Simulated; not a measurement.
All-electron atom: Xe+ in [Kr] 4d10 5s2 5p5.

Calculated with a radial shooting solver on a logarithmic mesh with Libxc functionals: Dirac Kohn-Sham, PBE, spin-unpolarised, spherical densities, point nucleus; open shells fill j = l - 1/2 first.

Energy parts (hartree):
| part | energy |
|---|---|
| total | -7449.82498 |
| kinetic | 7915.17109 |
| electron-nucleus | -18096.47346 |
| Hartree | 2918.37685 |
| exchange-correlation | -186.89946 |

Orbitals (lengths in bohr, moments of r in powers of bohr; <r^-3> diverges for s and p1/2):
| orbital | occ. | eigenvalue (hartree) | <r^-3> | <r> | small-component weight |
|---|---|---|---|---|---|
| 1s1/2 | 2 | -1262.607 | - | 0.02665 | 3.96e-02 |
| 2s1/2 | 2 | -196.7395 | - | 0.1142 | 8.50e-03 |
| 2p1/2 | 2 | -184.8522 | - | 0.09621 | 8.53e-03 |
| 2p3/2 | 4 | -172.9220 | 5569 | 0.1020 | 8.08e-03 |
| 3s1/2 | 2 | -40.53448 | - | 0.3061 | 2.54e-03 |
| 3p1/2 | 2 | -35.59564 | - | 0.2962 | 2.48e-03 |
| 3p3/2 | 4 | -33.32963 | 1082 | 0.3078 | 2.36e-03 |
| 3d3/2 | 4 | -24.64343 | 174.0 | 0.2787 | 2.24e-03 |
| 3d5/2 | 6 | -24.16457 | 160.4 | 0.2824 | 2.20e-03 |
| 4s1/2 | 2 | -7.61454 | - | 0.7167 | 7.38e-04 |
| 4p1/2 | 2 | -5.86638 | - | 0.7458 | 6.75e-04 |
| 4p3/2 | 4 | -5.41450 | 216.2 | 0.7736 | 6.36e-04 |
| 4d3/2 | 4 | -2.58797 | 27.12 | 0.8699 | 4.94e-04 |
| 4d5/2 | 6 | -2.51495 | 24.76 | 0.8807 | 4.84e-04 |
| 5s1/2 | 2 | -1.06515 | - | 1.826 | 1.37e-04 |
| 5p1/2 | 2 | -0.65796 | - | 2.127 | 1.00e-04 |
| 5p3/2 | 3 | -0.60731 | 23.99 | 2.221 | 9.20e-05 |
| 5d3/2 | 0 | -0.15552 | 1.033 | 3.915 | 2.90e-05 |
| 5d5/2 | 0 | -0.15280 | 0.9360 | 3.971 | 2.82e-05 |

The highest occupied level is 5p3/2 at -16.526 eV. For comparison, the ionisation energy in NIST's Atomic Spectra Database is 20.975 eV (semi-empirical). In exact Kohn-Sham theory the highest level is minus the ionisation energy, but local and semilocal functionals leave it too shallow, through self-interaction and a potential that decays too fast; potentials with the right tail come closer. Summed over all electrons, <r^2> = 50.70 bohr^2, which gives a Langevin (diamagnetic) susceptibility term of -40.2 x 10^-6 cm^3/mol.

Beside tabulated values, note that spin-unpolarised runs miss the spin-polarisation part of the exchange energy of open shells.

Timing: the run behind this took 0.16 s (wall time) on one thread (processor not recorded).
